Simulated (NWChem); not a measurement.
System: C4H4N2; SMILES N#C/C=N\C=C

The following NWChem deck was run.

```
start job
memory heap 200 mb stack 900 mb global 1100 mb
geometry units angstroms noautoz
  C     -0.538376    -2.487793     0.001489
  C     -0.403106    -1.154312    -0.001438
  N      0.874970    -0.594369    -0.000130
  C      1.031845     0.680536     0.000368
  C     -0.025212     1.667524    -0.000409
  N     -0.864804     2.473224    -0.000988
  H      0.336419    -3.130426     0.004738
  H     -1.518704    -2.952692     0.000928
  H     -1.275354    -0.496137    -0.004797
  H      2.045408     1.079711     0.001419
end
basis spherical
  * library def2-svp
end
dft
  xc r2scan
  iterations 150
  mulliken
end
task dft energy
```

NWChem printed, in part:

```
             Northwest Computational Chemistry Package (NWChem) 7.3.0
             --------------------------------------------------------

 C1  symmetry detected

                             Geometry "geometry" -> ""
                             -------------------------

 Output coordinates in angstroms (scale by  1.889725989 to convert to a.u.)

  No.       Tag          Charge          X              Y              Z
 ---- ---------------- ---------- -------------- -------------- --------------
    1 C                    6.0000    -0.55725173    -2.48122407     0.00108106
    2 C                    6.0000    -0.41248701    -1.14873966    -0.00148811
    3 N                    7.0000     0.86954594    -0.59791591    -0.00057577
    4 C                    6.0000     1.03549935     0.67583900     0.00025202
    5 C                    6.0000    -0.01449995     1.67033228     0.00025715
    6 N                    7.0000    -0.84833117     2.48199295     0.00030619
    7 H                    1.0000     0.31294444    -3.13007351     0.00373743
    8 H                    1.0000    -1.54086686    -2.93912754     0.00081245
    9 H                    1.0000    -1.28002557    -0.48436673    -0.00425074
   10 H                    1.0000     2.05188064     1.06778323     0.00097517

 Effective nuclear repulsion energy (a.u.)     184.9495198917

                                 NWChem DFT Module
                                 -----------------

 Summary of "ao basis" -> "ao basis" (spherical)
 ------------------------------------------------------------------------------
       Tag                 Description            Shells   Functions and Types
 ---------------- ------------------------------  ------  ---------------------
 C                          def2-svp                 6       14   3s2p1d
 N                          def2-svp                 6       14   3s2p1d
 H                          def2-svp                 3        5   2s1p

            General Information
            -------------------
          SCF calculation type: DFT
          Wavefunction type:  closed shell.
          No. of atoms     :    10
          No. of electrons :    42
           Alpha electrons :    21
            Beta electrons :    21
          Charge           :     0
          Spin multiplicity:     1
          Use of symmetry is: off; symmetry adaption is: off
          Maximum number of iterations: 150
          AO basis - number of functions:   104
                     number of shells:    48
          Convergence on energy requested:  1.00D-06
          Convergence on density requested:  1.00D-05
          Convergence on gradient requested:  5.00D-04

              XC Information
              --------------
                      r^2SCAN Method XC Functional
               r^2SCAN metaGGA Exchange Functional  1.000
                     r^2SCAN Correlation Potential  1.000

             Grid Information
             ----------------
          Grid used for XC integration:  medium
          Radial quadrature: Mura-Knowles
          Angular quadrature: Lebedev.
          Tag              B.-S. Rad. Rad. Pts. Rad. Cut. Ang. Pts.
          ---              ---------- --------- --------- ---------
          C                   0.70       49          12.0       434
          N                   0.65       49          13.0       434
          H                   0.35       45          13.0       434
          Grid pruning is: on
          Number of quadrature shells:   474
          Spatial weights used:  Erf1

      Superposition of Atomic Density Guess
      -------------------------------------

 Sum of atomic energies:        -260.98472134

      Non-variational initial energy
      ------------------------------

 Total energy =    -264.223638
 1-e energy   =    -717.427695
 2-e energy   =     268.254537
 HOMO         =      -0.294173
 LUMO         =      -0.094566

     ---------------------------------------------
      Total Density - Mulliken Population Analysis
     ---------------------------------------------

    Atom       Charge   Shell Charges
 -----------   ------   -------------------------------------------------------
    1 C    6     6.22   1.99  0.97  0.26  2.01  0.97  0.02
    2 C    6     5.91   1.99  0.96  0.23  1.85  0.83  0.05
    3 N    7     7.38   1.99  1.08  0.50  2.34  1.44  0.03
    4 C    6     5.68   1.99  0.94  0.23  1.73  0.75  0.05
    5 C    6     5.68   1.99  0.99  0.25  1.66  0.73  0.05
    6 N    7     7.49   1.99  1.13  0.58  2.34  1.43  0.03
    7 H    1     0.90   0.67  0.21  0.03
    8 H    1     0.89   0.67  0.20  0.03
    9 H    1     0.93   0.68  0.23  0.02
   10 H    1     0.90   0.67  0.20  0.02

   convergence    iter        energy       DeltaE   RMS-Dens  Diis-err
 ---------------- ----- ----------------- --------- --------- ---------
 d= 0,ls=0.0,diis     1   -263.7889748053 -4.49D+02  1.82D-02  9.03D-01
 d= 0,ls=0.0,diis     2   -263.1805870066  6.08D-01  1.41D-02  5.77D+00
 d= 0,ls=0.0,diis     3   -263.9014010982 -7.21D-01  2.62D-03  6.92D-02
 d= 0,ls=0.0,diis     4   -263.9025549579 -1.15D-03  1.89D-03  5.68D-02
 d= 0,ls=0.0,diis     5   -263.9084467117 -5.89D-03  6.98D-04  8.31D-03
  Resetting Diis
 d= 0,ls=0.0,diis     6   -263.9095632488 -1.12D-03  1.80D-04  3.86D-04
 d= 0,ls=0.0,diis     7   -263.9096087717 -4.55D-05  2.14D-04  7.75D-05
 d= 0,ls=0.0,diis     8   -263.9095477455  6.10D-05  1.52D-04  4.72D-04
 d= 0,ls=0.0,diis     9   -263.9096203411 -7.26D-05  1.84D-05  5.30D-06
 d= 0,ls=0.0,diis    10   -263.9096209231 -5.82D-07  5.56D-06  7.82D-07

         Total DFT energy =     -263.909620923090
      One electron energy =     -721.067746426849
           Coulomb energy =      308.863651520518
    Exchange-Corr. energy =      -36.655045908465
 Nuclear repulsion energy =      184.949519891706

 Numeric. integr. density =       41.999997815637

[...]
```

Level: r2SCAN/def2-SVP. Geometry: optimised at B3LYP/6-31G* (spherical d).
